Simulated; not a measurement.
All-electron atom: W in [Xe] 4f14 5d5.5 6s0.5 (fractional occupations, a model configuration). Method: Dirac Kohn-Sham, PBE, spin-unpolarised, spherical densities, finite nucleus; open shells are shared between the two j in proportion to 2j + 1; Fermi nuclear charge, rms radius 5.3658 fm; computed with a radial shooting solver on a logarithmic mesh with Libxc functionals.

Unscreened Slater integrals over Kohn-Sham orbitals (hartree). Large and small components are both included.

integral             value
F0(5d5/2,5d5/2)    0.40013
F2(5d5/2,5d5/2)    0.19313
F4(5d5/2,5d5/2)    0.12322
F0(5d5/2,5d3/2)    0.41183
F2(5d5/2,5d3/2)    0.19946
G2(5d5/2,5d3/2)    0.19921
G4(5d5/2,5d3/2)    0.12739
F0(5d5/2,6s1/2)    0.31052
G2(5d5/2,6s1/2)    0.10141
F0(5d5/2,4f7/2)    0.54613
F2(5d5/2,4f7/2)    0.10817
F4(5d5/2,4f7/2)   0.048623
G1(5d5/2,4f7/2)   0.040383
G3(5d5/2,4f7/2)   0.034390
G5(5d5/2,4f7/2)   0.026588
F0(5d3/2,5d3/2)    0.42442
F2(5d3/2,5d3/2)    0.20681
F0(5d3/2,6s1/2)    0.31559
G2(5d3/2,6s1/2)   0.095499
F0(5d3/2,4f7/2)    0.57387
F2(5d3/2,4f7/2)    0.11973
G3(5d3/2,4f7/2)   0.039261
G5(5d3/2,4f7/2)   0.030272
F0(6s1/2,6s1/2)    0.27208
F0(6s1/2,4f7/2)    0.36050
G3(6s1/2,4f7/2)  0.0089139
F0(4f7/2,4f7/2)     1.5072
F2(4f7/2,4f7/2)    0.72654
F4(4f7/2,4f7/2)    0.45796
F6(4f7/2,4f7/2)    0.33009

Run time: the run behind this took 0.15 s of wall time on one thread (processor not recorded).
